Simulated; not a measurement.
Task: The mean radii <r> (bohr) of the occupied orbitals of an atom or ion are listed with their occupations. All-electron calculation, scalar-relativistic Kohn-Sham, PBE, spin-polarised, spherical densities, finite nucleus; Fermi nuclear charge, rms radius of each element as measured or else 0.836 A^(1/3) + 0.57 fm. Program: a radial shooting solver on a logarithmic mesh with Libxc functionals.

| orbital | occ. | <r> |
|---|---|---|
| 1s | 2 | 0.01433 |
| 2s | 2 | 0.06021 |
| 2p | 6 | 0.05562 |
| 3s | 2 | 0.1553 |
| 3p | 6 | 0.1588 |
| 3d | 10 | 0.1442 |
| 4s | 2 | 0.3378 |
| 4p | 6 | 0.3625 |
| 4d | 10 | 0.3773 |
| 4f | 14 | 0.3787 |
| 5s | 2 | 0.7143 |
| 5p | 6 | 0.8046 |
| 5d | 10 | 0.9605 |
| 6s | 2 | 1.596 |
| 6p | 6 | 1.956 |
| 7s | 2 | 3.936 |

Name the element and its charge. Open shells, if any, are filled with parallel spins first.

Result: Z = 89, actinium, charge +1: Ac+ in [Rn] 7s2. The 1s radius gives Z: for a bare nucleus <r> = (2 gamma + 1)/(2Z) with gamma = sqrt(1 - (Z/c)^2), 0.01416 bohr for Z = 89, and screening makes it slightly larger (0.01433 here). The occupations add up to 88, and the charge is Z minus that.

Time and hardware: the calculation behind this took 16 s (wall time) on one thread (processor not recorded).
